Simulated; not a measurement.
Species: Sg4+. Configuration: [Rn] 5f14 6d2. All-electron calculation, Dirac Kohn-Sham, PBE, spin-unpolarised, spherical densities, point nucleus; open shells are shared between the two j in proportion to 2j + 1. Program: a radial shooting solver on a logarithmic mesh with Libxc functionals.

Radial electron density D(r) = 4 pi r^2 rho(r):

| r (bohr) | D(r) (e/bohr) |
|---|---|
| 0.001835 | 97.47 |
| 0.002136 | 110.7 |
| 0.002487 | 124.5 |
| 0.002895 | 138.3 |
| 0.003371 | 151.4 |
| 0.003924 | 163.3 |
| 0.004532 | 172.5 |
| 0.005276 | 179.3 |
| 0.006142 | 182.4 |
| 0.00715 | 181.6 |
| 0.008324 | 177.0 |
| 0.00969 | 169.8 |
| 0.01119 | 162.3 |
| 0.01303 | 156.3 |
| 0.01517 | 154.8 |
| 0.01766 | 160.0 |
| 0.02056 | 172.0 |
| 0.02374 | 187.4 |
| 0.02764 | 203.0 |
| 0.03217 | 211.8 |
| 0.03745 | 209.5 |
| 0.0436 | 197.0 |
| 0.05076 | 181.7 |
| 0.05862 | 174.3 |
| 0.06825 | 180.8 |
| 0.07945 | 198.4 |
| 0.09249 | 212.4 |
| 0.1077 | 207.3 |
| 0.1254 | 181.9 |
| 0.1448 | 154.7 |
| 0.1685 | 143.4 |
| 0.1962 | 153.0 |
| 0.2284 | 163.4 |
| 0.2659 | 151.8 |
| 0.3071 | 119.7 |
| 0.3575 | 84.04 |
| 0.4162 | 65.13 |
| 0.4845 | 62.49 |
| 0.564 | 62.53 |
| 0.6566 | 56.24 |
| 0.7583 | 45.66 |
| 0.8828 | 34.37 |
| 1.028 | 25.32 |
| 1.196 | 18.18 |
| 1.393 | 12.26 |
| 1.622 | 7.513 |
| 1.873 | 4.270 |
| 2.18 | 2.113 |
| 2.538 | 0.9401 |
| 2.955 | 0.3723 |
| 3.44 | 0.1264 |
| 4.004 | 0.03449 |
| 4.625 | 0.007716 |
| 5.384 | 0.001122 |
| 6.267 | 0.0001069 |

D(r) has 5 maxima, at r = 0.00639, 0.0338, 0.0963, 0.230, 0.529 bohr, and minima at 0.0146, 0.0596, 0.167, 0.466 bohr, inside which lie 2.17, 10.70, 30.26, 63.72 electrons.

Run time: the run behind this took 0.23 s of wall time on one thread (processor not recorded).
